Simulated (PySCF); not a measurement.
Which determinant of GeAt⁺ lies lowest?

Unrestricted PBE0; Ge def2-SVP, At def2-SVP with ECP60; scalar-relativistic core potentials (PySCF 2.14). Outer shells of the fragments: Ge+ 3d10 4s2 4p1; At 5d10 6s2 6p5.

Followed along the bond (rough minima from three points):

```
2Ms+1  unpaired  ⟨S²⟩ at the start  R at minimum (Å)  Te (eV)
    1      none               0.00              2.50     0.00
    3      π ↑↑               2.00  none in the scan   ≤ 2.28
```

Solutions found at the starting distance of 2.685 Å, counted from the lowest of them; the search is not exhaustive and high or unbound solutions are not listed, so other states can lie among these:

| 2Ms+1 | unpaired | term | E (eV) | ⟨S²⟩ | ⟨Lz²⟩ | μ (D) |
| --- | --- | --- | --- | --- | --- | --- |
| 1 | none | ¹Σ⁺ | 0.00 | 0.00 | 0.00 | -5.49 |
| 3 | π ↑↑ | mixed | 2.19 | 2.00 | 2.01 | -2.16 |
| 3 | π ↑↑ | mixed | 2.37 | 2.00 | 2.01 | -2.31 |
| 1 | π ↑↓ | mixed | 2.39 | 1.01 | 2.01 | -2.35 |
| 3 | σ ↑, π ↑ | ³Π | 2.73 | 2.01 | 1.01 | -4.16 |
| 1 | σ ↓, π ↑ | mixed | 2.98 | 1.01 | 1.01 | -4.02 |
| 3 | σ ↑, π ↑ | ³Π | 4.42 | 2.00 | 1.01 | -3.36 |
| 1 | σ ↓, π ↑ | mixed | 4.53 | 1.01 | 1.01 | -3.48 |
| 3 | σ ↑↑ | ³Σ⁺ | 4.65 | 2.00 | 0.00 | -4.81 |
| 1 | π ↑↑↓↓ | mixed | 7.19 | 2.01 | 4.02 | 3.70 |

A term symbol is given only where ⟨S²⟩ and ⟨Lz²⟩ are close to those of a pure state; real π, δ and φ orbitals otherwise mix terms. A positive dipole points towards At; it is taken about the centre of mass and depends on that origin.

Spin–orbit coupling is left out, which matters for elements this heavy, above all for dissociation energies. Counting both spins, an empty level lies below a filled one in some of these solutions, because spin and occupation are held.

Time and hardware: the PySCF run behind this (2 atoms in its input) took 18 s of wall time on one thread (processor not recorded).
